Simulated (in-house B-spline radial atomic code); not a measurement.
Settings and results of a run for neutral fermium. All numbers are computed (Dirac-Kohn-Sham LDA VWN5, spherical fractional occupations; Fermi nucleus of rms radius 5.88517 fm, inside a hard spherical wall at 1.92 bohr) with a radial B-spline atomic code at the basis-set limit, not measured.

Command:
```bash
python run_scf.py task.json out
```
Settings (nuclear radius in fm, mass in u):
```
Z                100
configuration    [Rn] 5f12 7s2
hamiltonian      dirac
method           lda,vwn
spin_polarised   False
nucleus          fermi
rms_radius       5.88517
atomic_mass      257.09511
speed_of_light   137.035999084
wall_radius      1.92
```

Output (hartree, bohr):
```
 radial grid: 57 intervals, B-splines of order 8, outer radius 1.92 bohr

 iter        energy (Eh)    residual
    1      -34829.104885    2.29e+00
    2      -34830.776030    4.77e-01
    3      -34835.167264    6.68e-02
    4      -34835.175312    2.99e-02
    5      -34835.176255    4.68e-03
    6      -34835.176305    7.79e-04
    7      -34835.176307    9.43e-05
    8      -34835.176307    2.33e-05
    9      -34835.176307    8.72e-08

 total energy                    -34835.17631
 kinetic                           44970.0137
 electron-nucleus                 -92430.1181
 Hartree                           13175.3781
 exchange-correlation               -550.4500

 first-order corrections (not in the total)
   Gaunt                            57.3241
   retardation                      -5.9831
   frequency dependence             -1.4919
   self-energy                      49.2684
   Uehling                         -14.0979
   Wichmann-Kroll                    0.8186

 orbital      occ     eigenvalue          <r>       <r^2>       <1/r>       r_max    small
 1s1/2      2.000     -5215.8695     0.012016 0.000205446     143.287    0.006928  1.55e-01
 2s1/2      2.000     -1003.5209    0.0495113  0.00298063     36.9903     0.04257  3.72e-02
 2p1/2      2.000      -972.1988    0.0395192  0.00200599     37.0773     0.02952  3.75e-02
 2p3/2      4.000      -757.6091    0.0508992  0.00316109     25.1132     0.03956  3.05e-02
 3s1/2      2.000      -257.1517     0.129509   0.0193716     13.3101      0.1208  1.29e-02
 3p1/2      2.000      -242.4254     0.120896   0.0172032     13.2488      0.1111  1.29e-02
 3p3/2      4.000      -191.9294      0.14126   0.0232301     10.0669      0.1308  1.08e-02
 3d3/2      4.000      -168.5932     0.121164   0.0172357     9.97436     0.09983  1.07e-02
 3d5/2      6.000      -158.8831     0.127017   0.0188131     9.39343      0.1049  1.03e-02
 4s1/2      2.000       -65.9591     0.279589   0.0884509     5.70911      0.2679  4.84e-03
 4p1/2      2.000       -59.0761     0.276334   0.0871325     5.60817      0.2628  4.74e-03
 4p3/2      4.000       -45.3894     0.315429    0.113049     4.51372      0.3003  3.94e-03
 4d3/2      4.000       -34.4713     0.309115    0.110093     4.34268      0.2868  3.72e-03
 4d5/2      6.000       -32.0446     0.320326    0.117984     4.13678      0.2972  3.54e-03
 5s1/2      2.000       -12.7449     0.571849    0.366318     2.57584      0.5461  1.66e-03
 5p1/2      2.000        -9.9110     0.589956    0.391796     2.46121      0.5572  1.55e-03
 5p3/2      4.000        -6.4473     0.677505     0.51634     2.02968       0.634  1.23e-03
 4f5/2      6.000       -17.6326     0.303325    0.107043     3.89772      0.2478  3.19e-03
 4f7/2      8.000       -16.9604     0.308696    0.110717     3.82054      0.2523  3.12e-03
 5d3/2      4.000        -2.3501     0.748028    0.634862     1.79265      0.6754  9.95e-04
 5d5/2      6.000        -1.8601     0.777325     0.68417     1.70801      0.7007  9.26e-04
 6s1/2      2.000         0.5144      1.12615     1.37663     1.18599       1.146  5.07e-04
 6p1/2      2.000         1.5402      1.15634     1.45034     1.15157         1.2  5.00e-04
 6p3/2      4.000         2.5453      1.19987     1.56762     1.10735       1.298  5.35e-04
 5f5/2      5.143         2.6279     0.954884     1.02171      1.3124       0.855  5.73e-04
 5f7/2      6.857         2.7063     0.966232     1.04371     1.29156      0.8728  5.59e-04
 7s1/2      2.000         8.1020      1.17939     1.59317     1.31913       1.545  9.25e-04
```

Run time, properties included: 0.74 s on 1 thread of Arm Neoverse V2, with other jobs on the host.

For the Dirac Hamiltonian the kinetic term is c α·p + (β - 1)c².
